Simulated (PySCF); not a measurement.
PySCF input:

```python
from pyscf import gto, scf, dft

mol = gto.M(
    atom='''
    I    -0.00000000   -0.00000000   -0.03033808
    H     0.00000000    0.00000000    1.60791815
    ''',
    basis='def2-tzvpd',
    ecp='def2-tzvp',
    charge=1,
    spin=1,
    symmetry='C2v',
    verbose=4,
)

mf = dft.UKS(mol, xc='bp86').density_fit(auxbasis='def2-universal-jkfit')
mf.grids.level = 3
mf.conv_tol = 1e-9
mf.max_cycle = 100
mf.max_memory = 1500
mf.kernel()
if not mf.converged:
    mf = mf.newton()
    mf.kernel(mf.make_rdm1())
mf.analyze()
```

Question: Which total energy does the run end on?

Answer: -298.05306 Eh (BP86/def2-TZVPD).
